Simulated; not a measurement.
Results at the PBE0-D4/def2-TZVP geometry: HOMO energy (B3LYP/def2-TZVPP) -6.08 eV; LUMO energy (B3LYP/def2-TZVPP) -0.23 eV; HOMO energy (PBE0/def2-TZVPP) -6.28 eV.

Each molecule was computed in one conformer, which needn't be the lowest.

**Question.** Which molecule gave them?
A. `O=P`
B. `[Mg]=[S]`
C. `Cc1cccc(O)c1C`
D. `c1cnoc1`

**Answer.** C. The others give `[Mg]=[S]`: -5.66, -3.93, -5.83; `O=P`: -7.35, -3.46, -7.54; `c1cnoc1`: -7.64, -0.76, -7.85.

B3LYP here is the variant with VWN-RPA as its local correlation; programs differ in this.

Wall-clock times of runs on species here: PBE0-D4/def2-TZVP relaxation (4 runs), 2.1 to 15 s each. They ran on 2 to 4 threads of AMD EPYC 7R13 or Arm Neoverse V2, plus one NVIDIA H100 GPU for one of the runs. Shared hosts and GPUs; development build.
